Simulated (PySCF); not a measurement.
Substituent chemical shifts

Parent skeleton `[CH2:1]=[C:2]([CH3:3])[CH:4]1[CH:5]=[C:6]1[F:7]`; one hydrogen on atom 4 is replaced by X. Hydrogens on one atom are averaged.

Theory: GFN2-xTB structure, σ from GIAO-PBE0/pcSseg-1, in PySCF 2.14 (averaged over atoms made equivalent by symmetry, fast rotation or ring inversion, single conformer, non-relativistic, gas phase).

References, each an isolated molecule treated in the same way: 13C (σref 186.93) and 1H (σref 31.72) against TMS; 19F (σref 170.95) against CFCl3.

(1) Give δ (ppm) for X = CH2F, OSiH3, iPr, CHF2.

(2) Which position responds most, and to which substituents?

Results:

(1) 
```csv
X,SMILES,C1,C2,C3,C4,C5,C6,F7,H(C1),H(C3)
CH2F,C=C(C)[C@]1(CF)C=C1F,115.2,154.3,27.3,49.0,81.6,159.4,-140.9,5.13,1.72
OSiH3,C=C(C)[C@]1(O[SiH3])C=C1F,122.4,150.6,25.5,74.3,97.5,169.7,-118.9,5.81,1.65
iPr,C=C(C)[C@@]1(C(C)C)C=C1F,117.3,156.1,28.2,57.4,85.9,163.4,-136.8,5.42,1.80
CHF2,C=C(C)[C@]1(C(F)F)C=C1F,119.3,151.6,26.0,50.8,76.6,156.3,-141.1,5.54,1.74
```

(2) C4: from 49.0 ppm with CH2F to 74.3 ppm with OSiH3.

Unscaled 19F shifts against computed CFCl3 carry errors that often reach 10 to 50 ppm.

Time and hardware: 4 timed runs behind this (PBE0/pcSseg-1 NMR shielding; inputs of 17 to 23 atoms) took 42 to 81 s of wall time each, on one thread of Arm Neoverse N1 or Arm Neoverse V1. The hosts were shared with other jobs.
